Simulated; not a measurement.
Input (CCSD(T)/aug-cc-pVDZ):

Input:
```yaml
crystal:
  periodic: [false, false, false]
  atoms:
    - {symbol: C, position_ang: [2.34511856, -0.42170586, -0.48687500]}
    - {symbol: C, position_ang: [1.64385616, -0.31529407, 0.85498724]}
    - {symbol: C, position_ang: [0.32019314, -0.07181899, 0.86782079]}
    - {symbol: C, position_ang: [-0.68022660, 0.13160930, -0.26943835]}
    - {symbol: C, position_ang: [-1.32603922, 1.52110479, -0.19735863]}
    - {symbol: C, position_ang: [-1.76861814, -0.94923654, -0.24983614]}
    - {symbol: H, position_ang: [1.74922456, -0.28796447, -1.42268860]}
    - {symbol: H, position_ang: [3.16394648, 0.30901746, -0.53924766]}
    - {symbol: H, position_ang: [2.83501348, -1.40134969, -0.57429745]}
    - {symbol: H, position_ang: [-0.19683913, 0.00596693, 1.84031705]}
    - {symbol: H, position_ang: [-0.15686972, 0.05810829, -1.22769936]}
    - {symbol: H, position_ang: [-2.08378978, 1.67539524, -0.97825868]}
    - {symbol: H, position_ang: [-1.81510679, 1.65927250, 0.77387811]}
    - {symbol: H, position_ang: [-0.56636226, 2.29972970, -0.29268399]}
    - {symbol: H, position_ang: [-2.52674692, -0.79907505, -1.03122811]}
    - {symbol: H, position_ang: [-1.32543283, -1.93841858, -0.38216476]}
    - {symbol: H, position_ang: [-2.28274061, -0.94863425, 0.71827406]}
basis:
  gaussian:
    orbitals: aug-cc-pVDZ
total_charge: -1
magnetization: {spin_polarized: false}
correlation: {method: ccsd_t, electrons: outside_noble_gas}
output: {forces: true}
```

Output:

```
Functional definition: HF
integrals: 1.67 GiB planned
2353 factors; integrals over basis functions are off by at most 7.0e-4 eV
1.16 GiB of device memory are held for the factors and their scratch space
mean field: 1.49 GiB planned
mean field evaluation 1: about -6349.5907 eV, gradient 3.8e1 eV
mean field evaluation 2: about -6349.5961 eV, gradient 3.8e1 eV
mean field evaluation 4: about -6354.5065 eV, gradient 5.5e0 eV
mean field evaluation 8: about -6354.6275 eV, gradient 1.7e-1 eV
mean field evaluation 16: about -6354.6137 eV, gradient 1.3e0 eV
mean field -6354.62767880 eV, -233.5282598747 hartree, gradient 1.4e-6 eV, S^2 0.000000; 0 other end points of the search recorded, 0 dependent functions left out
6 core orbitals not correlated
reference -6354.62767880 eV, -233.5282598747 hartree; 18, 18 occupied and 213, 213 virtual orbitals, 2353 factors
densities: 11.59 GiB planned
second order -24.53609955 eV of doubles, -0.00000000 eV of singles
coupled cluster: 10.78 GiB planned
cycle   1  -25.61296298 eV  change    -1.1e0 eV  update   1.2e-1
cycle   2  -26.28422933 eV  change   -6.7e-1 eV  update   3.8e-2
cycle   3  -26.44890133 eV  change   -1.6e-1 eV  update   2.6e-2
cycle   4  -26.46304977 eV  change   -1.4e-2 eV  update   1.1e-2
cycle   5  -26.45722097 eV  change    5.8e-3 eV  update   9.1e-3
cycle   6  -26.45709023 eV  change    1.3e-4 eV  update   5.5e-3
cycle   7  -26.45807162 eV  change   -9.8e-4 eV  update   3.2e-3
cycle   8  -26.45764809 eV  change    4.2e-4 eV  update   1.9e-3
cycle   9  -26.45753077 eV  change    1.2e-4 eV  update   9.7e-4
cycle  10  -26.45843130 eV  change   -9.0e-4 eV  update   4.7e-4
cycle  11  -26.45812906 eV  change    3.0e-4 eV  update   2.8e-4
cycle  12  -26.45798399 eV  change    1.5e-4 eV  update   1.2e-4
cycle  13  -26.45799221 eV  change   -8.2e-6 eV  update   7.4e-5
cycle  14  -26.45793341 eV  change    5.9e-5 eV  update   4.0e-5
cycle  15  -26.45793138 eV  change    2.0e-6 eV  update   2.2e-5
cycle  16  -26.45793647 eV  change   -5.1e-6 eV  update   1.4e-5
cycle  17  -26.45793870 eV  change   -2.2e-6 eV  update   8.7e-6
cycle  18  -26.45793876 eV  change   -6.0e-8 eV  update   4.4e-6
perturbative correction -1.04876396 eV, -0.0385413647 hartree
the calculation of the forces begins
1.16 GiB of device memory are held for the factors and their scratch space
Total energy: -6382.13438152 eV, -234.5391125550 hartree
Atom 0 at     2.345119    -0.421706    -0.486875 Å, force     0.134006    -0.020280    -0.235053 eV/Å
Atom 1 at     1.643856    -0.315294     0.854987 Å, force     1.237421    -0.234905     0.430520 eV/Å
Atom 2 at     0.320193    -0.071819     0.867821 Å, force    -1.282645     0.234605     0.096567 eV/Å
Atom 3 at    -0.680227     0.131609    -0.269438 Å, force    -0.010245     0.002636    -0.074145 eV/Å
Atom 4 at    -1.326039     1.521105    -0.197359 Å, force     0.045073    -0.088186     0.025360 eV/Å
Atom 5 at    -1.768618    -0.949237    -0.249836 Å, force     0.072630     0.066642     0.028413 eV/Å
Atom 6 at     1.749225    -0.287964    -1.422689 Å, force    -0.261557     0.055640    -0.250841 eV/Å
Atom 7 at     3.163946     0.309017    -0.539248 Å, force     0.315006     0.289002    -0.011722 eV/Å
Atom 8 at     2.835013    -1.401350    -0.574297 Å, force     0.186727    -0.385069    -0.025448 eV/Å
Atom 9 at    -0.196839     0.005967     1.840317 Å, force    -0.155273     0.021949     0.377859 eV/Å
Atom 10 at    -0.156870     0.058108    -1.227699 Å, force     0.204317    -0.027269    -0.433952 eV/Å
Atom 11 at    -2.083790     1.675395    -0.978259 Å, force    -0.299127     0.034544    -0.335113 eV/Å
Atom 12 at    -1.815107     1.659272     0.773878 Å, force    -0.215594     0.047313     0.428177 eV/Å
Atom 13 at    -0.566362     2.299730    -0.292684 Å, force     0.342124     0.353930    -0.048695 eV/Å
Atom 14 at    -2.526747    -0.799075    -1.031228 Å, force    -0.289688     0.085015    -0.333869 eV/Å
Atom 15 at    -1.325433    -1.938419    -0.382165 Å, force     0.198580    -0.448510    -0.065549 eV/Å
Atom 16 at    -2.282741    -0.948634     0.718274 Å, force    -0.221754     0.012943     0.427493 eV/Å
Dipole moment:    -1.288959     0.250989    -0.883497 e Å
```
